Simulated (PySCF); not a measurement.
## Mayer bond orders and bond lengths

Compound: C9H11P.
SMILES with atom numbers: `[CH3:1][P:2]1[CH2:3][CH2:4][c:5]2[cH:6][cH:7][cH:8][cH:9][c:10]21` (hydrogens: H11, H12, H13 on C1; H14, H15 on C3; H16, H17 on C4; H18 on C6; H19 on C7; H20 on C8; H21 on C9)

Structure used (GFN2-xTB), in Å, numbered top down from 1:
```
atom  x, y, z in Å
C1    -2.273   -1.145    0.611
P2    -1.603   -0.573   -1.027
C3    -1.683    1.275   -0.756
C4    -0.543    1.690    0.179
C5     0.550    0.671    0.041
C6     1.857    0.839    0.459
C7     2.769   -0.191    0.291
C8     2.381   -1.386   -0.292
C9     1.073   -1.562   -0.712
C10    0.161   -0.535   -0.540
H11   -1.816   -0.611    1.441
H12   -3.351   -0.993    0.620
H13   -2.071   -2.210    0.713
H14   -1.551    1.741   -1.736
H15   -2.665    1.565   -0.381
H16   -0.181    2.692   -0.062
H17   -0.883    1.710    1.219
H18    2.165    1.770    0.913
H19    3.792   -0.058    0.614
H20    3.101   -2.180   -0.425
H21    0.762   -2.491   -1.170
```

Bond orders from the PBE0/pcSseg-1 density (PySCF). Geometry: GFN2-xTB, one conformer, isolated molecule.

Question: Where do the orders between heavy atoms depart from those drawn in the SMILES?

Answer: The largest departure is 0.158, at C10–C5 (drawn aromatic, 1.342), counting aromatic bonds as 1.5. The bonds drawn aromatic range from 1.34 to 1.44.

Question: Set the Mayer orders of the bonds between heavy atoms beside their lengths.

Answer: 
```
  bond  drawn as  length (Å)  Mayer order
 C1–P2    single       1.860        0.981
 P2–C3    single       1.869        0.957
 C3–C4    single       1.532        1.021
 C4–C5    single       1.500        1.038
 C5–C6  aromatic       1.383        1.434
 C6–C7  aromatic       1.386        1.433
 C7–C8  aromatic       1.385        1.435
 C8–C9  aromatic       1.385        1.439
C9–C10  aromatic       1.384        1.444
C10–P2    single       1.830        0.935
C10–C5  aromatic       1.394        1.342
```

By pair of heavy elements: C–P: lowest C10–P2 (0.935, 1.830 Å), highest C1–P2 (0.981, 1.860 Å); in 2 of the 3 pairs the longer bond (by over 0.003 Å) has the higher order (by 0.02 or more). C–C: lowest C3–C4 (1.021, 1.532 Å), highest C9–C10 (1.444, 1.384 Å).

Question: And the bonds to hydrogen?

Answer: C–H: 0.93 to 0.98 (11 bonds).

Question: Sum the orders of all bonds at each heavy atom with more than one neighbour and set the sums beside the valence in the SMILES.

Answer: C1 3.841 (drawn 4), P2 2.873 (drawn 3), C3 3.866 (drawn 4), C4 3.923 (drawn 4), C5 3.814 (drawn 4), C6 3.844 (drawn 4), C7 3.831 (drawn 4), C8 3.841 (drawn 4), C9 3.853 (drawn 4), C10 3.721 (drawn 4). Orders between atoms that aren't bonded are not in these sums.

For a closed shell the Mayer order of atoms A and B is Σ (PS)μν (PS)νμ over the basis functions μ on A and ν on B, with P the density and S the overlap matrix.

Time and hardware: the PBE0/pcSseg-1 NMR shielding run behind this (21 atoms in its input) took 2.9 min on one thread (processor not recorded).
